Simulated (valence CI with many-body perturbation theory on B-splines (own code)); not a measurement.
## Questions on Db²²⁺

Method: configuration interaction combined with many-body perturbation theory (CI+MBPT): five valence electrons over a frozen Dirac-Fock core [Xe] 4f14 5d10, a basis of 7 s, 7 p, 7 d, 7 f, 4 g, 2 h functions for each j, with the one-electron correlation potential Σ1, the two-electron term Σ2, the three-electron term Σ3, Breit, model QED; selected CI, second order for the rest, scaled by the run's own slope (own B-spline code, finite nucleus).

No measured levels were compared; by estimate terms of the open shell hold to a few per cent of their energy, and close levels can change places; configurations with another count of f electrons can be misplaced by thousands of cm⁻¹. Core correlation moves these levels by up to 13000 cm⁻¹, and in measured spectra 5 to 20 % of such shifts remained as error; rates that hang on mixing are uncertain with them. Among the levels kept, up to 390 cm⁻¹ of a level comes from second order outside the variational space, and about a tenth of that is noise between levels of different J, which matters for small intervals. The start configuration was taken from a lighter ion of the sequence.

Levels are named by their leading jj configuration (3d3/2^4 stands for four electrons in 3d with j = 3/2), which in mixed levels can hold well under half, so a name can repeat and another be missing.

Rates and lifetimes use the calculated energies. Strong lines usually hold to 10 to 20 %, long lifetimes can be off by a factor of two.

(1) What is the ground level?

(2) How well does LS coupling describe the low levels?

(3) Name the longest-lived excited levels whose lifetime is computed, and their main decay.

(4) Where does the other parity begin?

(5) What is the ionisation energy?

Answers

(1) (5f5/2^3 6s^2) J=9/2, composition 66 % 5f³6s² ⁴I° + 27 % 5f³6s² ²H° + 4 % 5f³6s² ²G°, g = 0.796.

(2) Among the lowest 20 levels the leading LS term, summed over configurations, holds 50 % on average. For single configurations the figures are 49 % in LS and 89 % in jj coupling. Terms mix most in the J = 9/2 level at 76326 cm⁻¹, where the leading one holds 28 %.

(3) (5f5/2^3 6s^2) J=5/2 at 34748 cm⁻¹ lives 193 ms, mostly by M1 to (5f5/2^3 6s^2) J=3/2; (5f5/2^2 5f7/2 6s^2) J=15/2 at 63347 cm⁻¹ lives 48.0 ms, mostly by M1 to (5f5/2^2 5f7/2 6s^2) J=13/2. The lifetime of (5f5/2^3 6s^2) J=3/2 is too uncertain to give, and may be longer.

(4) At (5f5/2^4 6s) J=7/2, 107730 cm⁻¹.

(5) 513.39 eV.

Time and hardware: the run behind this took 24 min (wall time) on one thread of Intel Xeon at 2.3 GHz. The host was shared with other jobs.
